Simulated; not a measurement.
`CO[SiH](N)[SiH3]` + `C[CH2][Zn][F]` → `CC[SiH](N)[SiH3]` + `C[O][Zn][F]`  (redistribution)

Calculated with an electronic-structure code (gas phase, PBE0-D4/def2-TZVP geometries, no zero-point term in ΔE). CCSD(T)/CBS adds triple-zeta CCSD(T) − MP2 to the extrapolated MP2 energy (def2 sets, frozen cores). Functionals use def2-TZVPP. Scalar relativity is left out up to krypton. Each species was taken in one conformer, which may not be the lowest.

```
             level  ΔE (kJ/mol)  difference from CCSD(T)/CBS
            PBE-D4         77.5                          3.8
           ωB97X-V         75.3                          1.6
               PBE         78.1                          4.4
     HF/def2-TZVPP         71.3                         -2.4
    MP2/def2-TZVPP         78.0                          4.3
   CCSD/def2-TZVPP         73.9                          0.2
     HF/def2-QZVPP         67.6                         -6.1
    MP2/def2-QZVPP         76.0                          2.3
SCS-MP2/def2-QZVPP         73.3                         -0.4
     MP2/CBS(def2)         76.8                          3.1
       CCSD(T)/CBS         73.7                            0
```

Largest T1 diagnostic among the species: 0.017.

In def2-TZVPP, CCSD(T) changes the Hartree–Fock value by +3.5 kJ/mol (the triples alone add +0.9 kJ/mol) and MP2 by +6.6 kJ/mol.

Wall times of runs on species here: PBE0-D4/def2-TZVP vibrational analysis (2 runs), 86 to 99 s each. They ran on 2 to 4 threads of AMD EPYC 7R13 or Arm Neoverse V1, plus one NVIDIA H100 GPU for one of the runs. Shared hosts and GPUs; development build.
